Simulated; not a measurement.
BeMe(C6F5) (C7H3BeF5). Charge 0, multiplicity 1. Geometry r2SCAN-D4/def2-SVP.

```xyz
16

Be   -1.816   -0.181   -0.080
C    -3.475   -0.321   -0.139
H    -3.841   -1.221    0.388
H    -3.857   -0.391   -1.174
H    -3.989    0.541    0.324
C    -0.132   -0.026   -0.012
C     0.624   -0.601    1.012
F     0.010   -1.309    1.971
C     2.012   -0.476    1.097
F     2.700   -1.036    2.087
C     2.681    0.258    0.112
F     3.998    0.391    0.171
C     1.968    0.851   -0.934
F     2.614    1.546   -1.864
C     0.581    0.696   -0.972
F    -0.076    1.277   -1.986
```

The restricted singlet is unstable towards broken spin symmetry in Hartree–Fock (as tested in another run); at HF/STO-3G, HF/6-31G this wasn't settled.

(1) Estimate the orbital energies around the gap (eV) with HF/STO-3G, HF/6-31G, LDA (SPW92)/def2-TZVP, PBE-D4/def2-SVP, PBE-D4/def2-TZVP.

Answers

(1) 
```tsv
orbital	HF/STO-3G	HF/6-31G	LDA (SPW92)/def2-TZVP	PBE-D4/def2-SVP	PBE-D4/def2-TZVP
HOMO−9	-13.52	-17.83	-10.43	-9.95	-10.21
HOMO−8	-13.51	-17.16	-10.10	-9.62	-9.86
HOMO−7	-13.38	-16.30	-9.61	-9.39	-9.52
HOMO−6	-12.53	-14.73	-9.60	-9.39	-9.51
HOMO−5	-11.40	-14.68	-9.36	-8.87	-9.10
HOMO−4	-11.39	-14.60	-8.92	-8.59	-8.70
HOMO−3	-10.81	-14.47	-8.88	-8.38	-8.61
HOMO−2	-10.58	-12.41	-7.65	-7.41	-7.50
HOMO−1	-7.56	-10.73	-6.92	-6.53	-6.66
HOMO	-7.10	-10.50	-6.52	-6.11	-6.26
LUMO	4.89	1.39	-2.62	-2.22	-2.33
LUMO+1	6.47	2.70	-1.71	-1.26	-1.40
LUMO+2	6.70	3.09	-1.46	-1.02	-1.12
LUMO+3	8.44	4.25	-1.44	-0.50	-1.11
LUMO+4	11.23	4.51	-0.59	0.00	-0.50
LUMO+5	13.13	5.10	-0.35	0.03	-0.08
```

Run times: 5 timed runs behind this (inputs of 16 atoms) needed 1.6 to 14 s of wall time each (median 5.5 s), on 6 threads of AMD EPYC. For example: PBE-D4/def2-SVP single point, 5.5 s; PBE-D4/def2-TZVP single point, 14 s. Launch command: `dft run in.yaml --threads 6 --pin off --events-out ev --progress --plain --max-ram 7833MiB`. This isn't a like-for-like benchmark. The hosts were shared, so the times are rough. The program was a development build.
